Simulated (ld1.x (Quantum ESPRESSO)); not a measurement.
# PBE TM dataset for Th (Z = 90), scalar-relativistic all-electron reference.

* Element: Th (Z = 90)
* Generator: ld1.x (Quantum ESPRESSO) 7.5
* Type: norm-conserving Troullier–Martins (Kleinman–Bylander form)
* Functional: PBE
* Relativity: scalar-relativistic
* Frozen core: [Xe] 4f14 5d10
* Valence charge: 12
* Reference configuration: 5f0 6s2 6p6 6d2 7s1 7p1
* Partial waves: 6s (bound): rc 2.40 bohr; 6p (bound): rc 2.92 bohr; 6d (bound): rc 3.00 bohr; 5f (bound, empty): rc 1.75 bohr
* Local potential: all-electron potential smoothed inside 2.55 bohr (lloc = -1)
* Core correction: none

Occupied shells without a wave of their own: 7p, 7s. They enter only through the test configuration that unscreens the potential.

* Cutoffs needed: 25 Ry and 35 Ry (the cutoffs (Ry, on a coarse ladder) from which the occupation-weighted sum of valence levels, in a spherical-Bessel basis at the reference potential, stays within 10 and 1 mRy of its value at 400 Ry) The cutoffs count occupied waves only; the empty 5f level needs 80 Ry at the loose tolerance.
* Ghost test: no extra level below or beside the all-electron valence levels (s, p, d, f tested) (spherical-Bessel basis up to 400 Ry, 20 bohr box)
* Largest excitation error: -198 meV (all-electron minus pseudo) for 5f0 6s2 6p6 6d1 7s0 7p0, out of 7 test configurations

Cost: the run behind this needed 2 s of wall time on one thread (processor not recorded).
